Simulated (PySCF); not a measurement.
C₃H₅BO₂, singlet, at a GFN2-xTB geometry; CASSCF(8,6)/6-31G in PySCF.

Starting point, a job that works:

PySCF was given this input:
```python
from pyscf import gto, scf, mcscf
import numpy

mol = gto.Mole()
mol.atom = '''
    B    -0.072781    0.025068    0.218273
    C     0.468481    1.460344    0.332550
    C     0.870752    2.583401    0.478002
    H     1.230866    3.566223    0.582199
    O    -0.716547   -0.584898    1.258557
    H    -0.803838   -0.060541    2.051445
    O     0.113398   -0.610021   -0.951961
    C    -0.327608   -1.924264   -1.200627
    H    -1.025429   -1.902214   -2.041044
    H     0.538075   -2.533981   -1.469811
    H    -0.820322   -2.352351   -0.326473
'''
mol.basis = '6-31g'
mol.charge = 0
mol.spin = 0
mol.verbose = 4
mol.build()

mf = scf.RHF(mol)
mf.kernel()
mc = mcscf.CASSCF(mf, 6, 8)
mc.fix_spin_(ss=0.0)
mc.kernel()
occ = numpy.linalg.eigvalsh(mc.fcisolver.make_rdm1(mc.ci, mc.ncas, mc.nelecas))[::-1]
ss = mc.fcisolver.spin_square(mc.ci, mc.ncas, mc.nelecas)[0]
print('natural occupations', occ.round(4), ' <S^2>', round(ss, 4))
```

It converges to -290.92881 Eh.

Edit:
```diff
 mf.kernel()
-mc = mcscf.CASSCF(mf, 6, 8)
+mc = mcscf.CASSCF(mf, 6, 9)
 mc.fix_spin_(ss=0.0)
```

Question: Predict the outcome of the edited job.

Answer: The active electrons leave an odd number for the core. The run stops with an error: `AssertionError`.

Edit:
```diff
 mc.fix_spin_(ss=0.0)
+mc.max_cycle_macro = 1
 mc.kernel()
```

Question: Predict the outcome of the edited job.

Answer: max_cycle_macro is too small. The run doesn't converge: `1-step CASSCF not converged,   1 macro ( 21 JK   4 micro) steps`.

Edit:
```diff
 mf.kernel()
-mc = mcscf.CASSCF(mf, 6, 8)
+mc = mcscf.CASSCF(mf, 8, 6)
 mc.fix_spin_(ss=0.0)
```

Question: What does the program do after this edit?

Answer: The numbers of orbitals and electrons are swapped; PySCF takes orbitals first. The run ends without an error, but with the wrong result: -290.95032 Eh against -290.92881 Eh for the correct input (-13.49 kcal/mol).
